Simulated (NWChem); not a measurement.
```
                    SMILES   formula  geometry optimised at
-  -----------------------  --------  ---------------------
A            CC#C[SiH](F)F  C3H4F2Si    PBE-D3(BJ)/def2-SVP
B                     BC#C     C2H3B          PBE0/def2-SVP
C          Cl[Si](F)(Cl)Cl    SiCl3F    PBE-D3(BJ)/def2-SVP
D  [S]=[Mo]([F])([F])=[NH]   MoNHSF2          PBE0/def2-SVP
```

Problem. Rank by dipole moment, lowest first, as NWChem gives it at PBE/def2-SVP; def2 core potentials past Kr.

Solution. C (0.54 D), B (1.14 D), D (1.89 D), A (3.49 D)
